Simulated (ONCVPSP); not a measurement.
Varying the ONCV potential for polonium (Po)

Base potential:

| Item | Value |
| --- | --- |
| Element | Po (Z = 84) |
| Generator | ONCVPSP 4.0.1 |
| Type | optimised norm-conserving Vanderbilt (ONCV) |
| Functional | PW91 |
| Relativity | scalar-relativistic |
| Frozen core | [Xe] 4f14 |
| Valence charge | 16 |
| Reference configuration | 5d10 6s2 6p4 |
| Partial waves | 6s: rc 1.60 bohr, ncon 4, nbas 9, qcut 3.5 1/bohr, 2 projectors, debl 2 Ha; 6p: rc 2.45 bohr, ncon 3, nbas 6, qcut 3.8 1/bohr, 2 projectors, debl 0.6 Ha; 5d: rc 1.15 bohr, ncon 3, nbas 7, qcut 8.2 1/bohr, local; f scattering state at 0.25 Ha: rc 2.40 bohr, ncon 4, nbas 7, qcut 4.1 1/bohr, 1 projector |
| Local potential | the d channel |
| Core correction | Teter function, fcfact 5.5, rcfact 1.8 |

Cutoffs, loose and tight: the cutoffs (Ha) at which the residual kinetic energy of the hardest occupied pseudo-wave falls to 1 and 0.1 mHa per electron. They do not see the model core or the augmentation charge, which bear on the density cutoff. Test errors are all-electron minus pseudo excitation energies from the reference, over the configurations 5d10 6s2 6p3; 5d10 6s2 6p2; 5d10 6s2 6p1; 5d10 6s2 6p3.5. A dash means not determined; rows that change the core or the reference have their own tests.

For the base: The cutoffs count occupied waves only; projector 2 of the s channel, the hardest unoccupied one, needs 107 Ha at the loose tolerance.

A true bound ghost makes a file unfit for plane-wave use even where its test errors are small: the radial tests pick states by their node count and pass the ghost by.

| change | outcome | cutoff, loose | cutoff, tight | bound ghosts | GHOST(+) flags above zero | largest test error (meV) |
| --- | --- | --- | --- | --- | --- | --- |
| base | generated | 27 Ha | 84 Ha | s, f | p | -154 |
| all radii but the core radius scaled by about 1.31 (s 2.08, p 3.20, d 1.50, f 3.14 bohr) | generated | 27 Ha | 50 Ha | s, f | p | -253 |

What comes out with this change to the base: core correction Teter function, fcfact 5.5, rcfact 0.94?

outcome: generated; cutoff, loose: 27 Ha; cutoff, tight: 84 Ha; bound ghosts: s, f; GHOST(+) flags above zero: p; largest test error (meV): -39.

What comes out with this change to the base: functional LDA (Perdew-Zunger)?

outcome: generated; cutoff, loose: 27 Ha; cutoff, tight: 84 Ha; bound ghosts: s, f; GHOST(+) flags above zero: p; largest test error (meV): -124.

Cost: 4 timed runs behind this needed 3 to 3.8 s of wall time each, on one thread (processor not recorded).
